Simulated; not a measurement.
C4H13GeN⁺, that is GeH2Me(NMeEt) with one electron fewer. Charge 1, multiplicity 2. Geometry B3LYP-D4/def2-SVP, that of the neutral singlet.

```xyz
19

Ge    1.288   -0.766   -0.016
H     1.443   -1.142    1.488
H     1.157   -2.066   -0.839
C     2.839    0.300   -0.569
H     2.985    1.163    0.097
H     2.697    0.664   -1.598
H     3.749   -0.319   -0.533
N    -0.250    0.201   -0.380
C    -0.346    1.574    0.073
C    -1.518   -0.504   -0.489
C    -2.207   -0.854    0.837
H    -1.069    2.133   -0.551
H    -0.670    1.694    1.130
H     0.625    2.084   -0.027
H    -2.207    0.114   -1.100
H    -1.353   -1.431   -1.065
H    -3.163   -1.374    0.657
H    -1.573   -1.516    1.451
H    -2.426    0.046    1.432
```

Task: Estimate the α-spin orbital energies around the gap (eV) with PBE-D4/def2-TZVP, PBE0-D4/def2-TZVP, BHLYP-D4/def2-TZVP.

Result: 
```
orbital  PBE-D4/def2-TZVP  PBE0-D4/def2-TZVP  BHLYP-D4/def2-TZVP
 HOMO−5            -13.86             -15.36              -16.81
 HOMO−4            -13.58             -15.11              -16.58
 HOMO−3            -13.02             -14.50              -15.94
 HOMO−2            -12.77             -14.23              -15.68
 HOMO−1            -12.30             -13.64              -14.94
   HOMO            -11.83             -13.25              -14.44
   LUMO             -4.79              -3.88               -2.96
 LUMO+1             -4.07              -3.23               -2.52
 LUMO+2             -3.98              -3.07               -2.30
 LUMO+3             -3.52              -2.63               -1.84
 LUMO+4             -3.21              -2.30               -1.45
 LUMO+5             -2.96              -2.07               -1.35
 β HOMO            -12.19             -13.38              -14.50
 β LUMO            -10.50              -9.44               -8.17
```

Wall-clock times with 19 atoms in the input: PBE-D4/def2-TZVP single point, 8 s; PBE0-D4/def2-TZVP single point, 15 s; BHLYP-D4/def2-TZVP single point, 16 s. They ran on 4 threads of Arm Neoverse V2. Launch command: `dft run in.yaml --threads 4 --pin off --events-out ev --progress --plain --max-ram 8704MiB`. Each time covers all that its run computed. The hosts were shared, so the times are rough. The program was a development build.
